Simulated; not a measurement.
Relaxation path of HfH (multiplicity 6). Calculation: PBE0/def2-TZVP with def2 ECPs, unrestricted.

```xyz
2

Hf    -0.0230    -0.0150    -1.0065
H      0.0230     0.0150     1.0065
```
Charge 0, spin multiplicity 6.

Energy above the end point at the optimiser's evaluations (trial steps that it rejected included):

```
evaluation  kcal/mol
----------  --------
1               5.59
2               1.88
3               1.05
4               0.82
5               0.46
6               0.22
7               0.09
8               0.02
9               0.01
10              0.00
11              0.00
12              0.00
```

Distances along the way (Å):

| evaluation | Hf1–H2 |
|---|---|
| 1 | 2.01 |
| 3 | 2.77 |
| 5 | 3.36 |
| 7 | 4.14 |
| 9 | 4.82 |
| 12 | 5.19 |

Outcome: it ends as separated Hf + H (closest contact Hf1···H2 5.2 Å); shallow minimum of a very loose contact (lowest mode 34 cm⁻¹) (C∞v). Spin–orbit coupling is left out, which matters for heavy atoms. Which piece holds the spin is not read from the run. Distances between the pieces and their soft modes are only loosely converged. At this level the state lies 85.3 kcal/mol above the end found at multiplicity 2, a state with doubts of its own. <S²> = 8.75.
